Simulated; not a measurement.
```xyz
9

C    -0.559   -0.163    1.274
O    -0.764   -0.065   -0.123
Si    0.347    0.087   -1.278
F     1.233   -1.225   -1.394
Cl    1.640    1.608   -0.854
H    -1.535   -0.114    1.757
H    -0.082   -1.112    1.531
H     0.060    0.661    1.638
H    -0.339    0.322   -2.551
```

Total charge 0; spin multiplicity 1.

(1) List the B3LYP/def2-TZVPP orbital energies in eV. (An estimate is asked.)

Answers

(1) Computed: Occupied: -2762.66, -1801.16, -671.76, -521.18, -278.59, -257.42, -196.43, -196.31, -196.31, -145.44, -100.81, -100.79, -100.72, -32.79, -28.42, -22.85, -19.44, -15.49, -13.92, -13.28, -13.15, -12.51, -12.37, -11.79, -10.44, -9.53, -9.34, -9.24, -8.78. Lowest empty: 0.77, 0.89, 0.95, 1.42, 2.48, 2.83, 2.96, 3.12.

B3LYP here is the variant with VWN-RPA as its local correlation; programs differ in this.
